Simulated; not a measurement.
The numbers below are computed, except where a source is named.
Am2+, 93 electrons, occupied as [Rn] 5f7.

Level of theory: non-relativistic Kohn-Sham, PBE, spin-polarised, spherical densities, point nucleus; open shells are filled with parallel spins first (spin-orbit coupling, left out, can overturn this in heavy ions); relativity is left out, which matters for an element this heavy (a radial shooting solver on a logarithmic mesh with Libxc functionals).

Energy parts (hartree):
part                       energy
total                 -27699.7646
kinetic                27694.3892
electron-nucleus      -65681.8982
Hartree                10746.7325
exchange-correlation    -458.9882

Orbitals (lengths in bohr, moments of r in powers of bohr; r(90%) holds 90 % of the orbital's charge):
orbital,occ.,eigenvalue (hartree),<1/r>,r(90%)
1s down,1,-3946.592,94.44,0.0283
1s up,1,-3946.591,94.44,0.0283
2s up,1,-689.1859,22.42,0.102
2s down,1,-689.1833,22.42,0.102
2p up,3,-667.5399,22.47,0.0903
2p down,3,-667.5385,22.47,0.0903
3s up,1,-175.7012,8.855,0.240
3s down,1,-175.6618,8.855,0.240
3p up,3,-165.0383,8.822,0.233
3p down,3,-165.0021,8.822,0.233
3d up,5,-145.1164,8.777,0.208
3d down,5,-145.0901,8.777,0.208
4s up,1,-45.25084,4.036,0.498
4s down,1,-45.23651,4.036,0.498
4p up,3,-40.27353,3.961,0.502
4p down,3,-40.25811,3.961,0.502
4d up,5,-30.97949,3.815,0.507
4d down,5,-30.96063,3.815,0.507
4f up,7,-18.06071,3.591,0.505
4f down,7,-18.03029,3.591,0.505
5s up,1,-10.17321,1.887,1.01
5s down,1,-10.03727,1.895,1.01
5p up,3,-8.21195,1.798,1.06
5p down,3,-8.06890,1.806,1.06
5d up,5,-4.76693,1.597,1.20
5d down,5,-4.61033,1.605,1.20
6s up,1,-1.80851,0.7972,2.30
6s down,1,-1.70158,0.7781,2.35
6p up,3,-1.26757,0.7039,2.62
6p down,3,-1.18335,0.6817,2.70
5f up,7,-0.84991,1.116,1.88
5f down,0,-0.69748,1.092,1.98

The highest occupied level is 5f up at -23.127 eV. Virial ratio -V/T = 2.00019. Spin moment in Bohr magnetons: 7. The density falls to 0.001 e/bohr^3 at r = 3.70 bohr. Summed over all electrons, <r^2> = 57.96 bohr^2, which gives a Langevin (diamagnetic) susceptibility term of -45.9 x 10^-6 cm^3/mol. The spin density at the nucleus is -0.121 e/bohr^3 (1s 0.005, 2s -0.402, 3s -1.057, 4s 0.246, 5s -4.797, 6s 5.884). The electron density at the nucleus is 6.195e+05 e/bohr^3.

The run behind this needed 0.3 s of wall time on one thread (processor not recorded).
